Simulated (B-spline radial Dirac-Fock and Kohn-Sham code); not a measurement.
Level of theory: relaxed Dirac-Fock hole states (ΔSCF) with Breit and QED corrections and a finite nucleus; a radial B-spline solver. Free atoms and ions in their tabulated ground configurations, energies from the vacuum level.

Question: Order these levels by binding energy, lowest first.
A. Pa⁵⁺ 3s
B. Hs²⁺ 3d3/2
C. Cf⁵⁺ 3d3/2
D. Hf⁷⁺ 3p1/2
E. Pu⁺ 3d3/2
F. Ba⁴⁺ 2p1/2

Answer: D (2488.9 eV), E (3983.3 eV), C (4563.2 eV), A (5437.6 eV), F (5675.9 eV), B (5980.6 eV).

Values without a named source are computed, but for edge energies of neutral atoms, which are taken from tables.
